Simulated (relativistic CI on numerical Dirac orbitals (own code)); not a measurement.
# Radial parameters of Ts76+

Method of calculation: Dirac-Coulomb-Breit CI, separate exchange-only KLI orbitals for each configuration, QED by a radiative potential, unscaled Slater integrals (own radial code, finite nucleus).

Slater integrals F^k, G^k are unscaled and averaged over j, outside the closed core [Ar] 3d10; ζ comes from projecting the Hamiltonian with its Breit term on Σ l·s of the shell.

- 4s2 4p6 4d5: F^2(4d,4d) = 445730, F^4(4d,4d) = 303380, ζ(4d) = 630340 cm⁻¹; <r>(4d) = 0.2213, <r^2>(4d) = 0.05625 (bohr units).
- 4s2 4p6 4d4 4f: F^2(4d,4d) = 445550, F^4(4d,4d) = 303250, ζ(4d) = 629890, F^2(4d,4f) = 452610, F^4(4d,4f) = 292170, G^1(4d,4f) = 423870, G^3(4d,4f) = 303450, G^5(4d,4f) = 226420, ζ(4f) = 144640 cm⁻¹; <r>(4d) = 0.2214, <r^2>(4d) = 0.0563, <r>(4f) = 0.2016, <r^2>(4f) = 0.04571 (bohr units).
- 4s2 4p5 4d6: ζ(4p) = 6.3487e+06, F^2(4d,4d) = 445730, F^4(4d,4d) = 303370, F^2(4p,4d) = 444670, G^1(4p,4d) = 538050, G^3(4p,4d) = 344550, ζ(4d) = 629750 cm⁻¹; <r>(4p) = 0.2169, <r^2>(4p) = 0.05397, <r>(4d) = 0.2213, <r^2>(4d) = 0.05625 (bohr units).

Task: Give the Racah parameters of the d shell in 4s2 4p6 4d5.

Result: B = F²/49 − 5F⁴/441 = 5657 cm⁻¹ and C = 35F⁴/441 = 24078 cm⁻¹.

Averages of the first 9 configurations, taken without configuration mixing, which lowers the lowest level and can move excited configurations by several eV; other configurations of the list can lie among them:

```json
{"Configuration": "4s2 4p6 4d5", "Parity": "even", "States": "252", "Average energy above the lowest level (eV)": "394.2"}
{"Configuration": "4s2 4p6 4d4 4f", "Parity": "odd", "States": "2940", "Average energy above the lowest level (eV)": "906.9"}
{"Configuration": "4s2 4p5 4d6", "Parity": "odd", "States": "1260", "Average energy above the lowest level (eV)": "1266.8"}
{"Configuration": "4s 4p6 4d5 4f", "Parity": "odd", "States": "7056", "Average energy above the lowest level (eV)": "2815.5"}
{"Configuration": "4p6 4d7", "Parity": "even", "States": "120", "Average energy above the lowest level (eV)": "4230.5"}
{"Configuration": "4p5 4d8", "Parity": "odd", "States": "270", "Average energy above the lowest level (eV)": "5098.5"}
{"Configuration": "4s2 4p6 4d3 5s2", "Parity": "even", "States": "120", "Average energy above the lowest level (eV)": "3464.3"}
{"Configuration": "4s2 4p6 4d2 4f 5s2", "Parity": "odd", "States": "630", "Average energy above the lowest level (eV)": "3974.6"}
{"Configuration": "4s 4p6 4d3 4f 5s2", "Parity": "odd", "States": "3360", "Average energy above the lowest level (eV)": "5888.4"}
```

The run behind this took 1.9 s of wall time on one thread of AMD EPYC 7R43 (Zen 3). The host was shared with other jobs, which can slow a run.
